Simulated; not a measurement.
Effect of the nuclear size on the radium ion Ra2+, [Rn]. Calculated with a radial shooting solver on a logarithmic mesh with Libxc functionals: Dirac Kohn-Sham, LDA (Slater exchange, Perdew-Wang correlation), spin-unpolarised, spherical densities, finite nucleus; Fermi nuclear charge, rms radius 5.7211 fm. The rms radius is varied about that value; shifts are against it.

rms radius (fm)  total energy shift (eV)  density at nucleus (e/bohr^3)  1s1/2 shift (meV)  2s1/2 shift (meV)  5p1/2 shift (meV)  6s1/2 shift (meV)  6p1/2 shift (meV)  6p3/2 shift (meV)  7s1/2 (empty) shift (meV)
5.0861                             -51.2                      4.688e+06             -20100              -3240             -0.508              -8.22              0.208              0.746                      -1.53
5.1604                             -45.3                      4.654e+06             -17800              -2870             -0.451              -7.28              0.184              0.661                      -1.36
5.7211                                 0                      4.415e+06              0.000              0.000              0.000              0.000              0.000              0.000                      0.000
6.2532                              45.1                      4.219e+06              17700               2850              0.460               7.24             -0.181             -0.658                       1.35
6.379                               56.1                      4.176e+06              22000               3550              0.573               9.00             -0.225             -0.818                       1.68

Slopes of the eigenvalues against <r^2> in GHz/fm^2, as finite differences over the two radii next to the reference (eigenvalue slopes, not the field-shift constants of lines): 1s1/2 687000, 2s1/2 111000, 5p1/2 17.7, 6s1/2 281, 6p1/2 -7.08, 6p3/2 -25.6, 7s1/2 (empty) 52.5.

Time and hardware: 5 timed runs behind this took 0.24 to 0.25 s of wall time each (median 0.24 s), on one thread (processor not recorded).
